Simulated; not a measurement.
Kinetic energies: the exact non-interacting value of the Kohn-Sham orbitals and orbital-free approximations, in hartree. Species: Sb3+ [Kr] 4d10 5s2; Br2+ [Ar] 3d10 4s2 4p3; H 1s1; Tc39+ [He] 2s2; Kr [Kr]. Method: non-relativistic Kohn-Sham, exchange-only PBE, spin-polarised, spherical densities, point nucleus; computed with a radial shooting solver on a logarithmic mesh with Libxc functionals. Every spin shell is full or empty, so the densities are truly spherical. Functionals are evaluated on that one density, not self-consistently.

functional       Sb3+     Br2+         H    Tc39+       Kr
exact         6310.98  2570.96  0.494320  2244.20  2751.65
Thomas-Fermi   5978.9   2418.0   0.44848   1991.5   2590.0
TF + vW        8585.9   3622.5   0.94280   3929.7   3865.3
TF + vW/5      6500.3   2658.9   0.54734   2379.2   2845.1
LC94           6315.5   2571.4   0.50136   2208.3   2752.7
APBEK          6318.8   2573.4   0.50079   2209.1   2754.8
Perdew 92      6269.2   2552.1   0.50351   2207.3   2732.0
Thakkar        6274.8   2558.3   0.50256   2211.8   2738.4
LKT            7513.8   3137.9   0.79734   3316.4   3350.8
PG1            7255.7   3019.1   0.76039   3158.5   3224.9

Timing: 5 timed runs behind this took 0.1 to 0.3 s of wall time each (median 0.27 s), on one thread (processor not recorded).
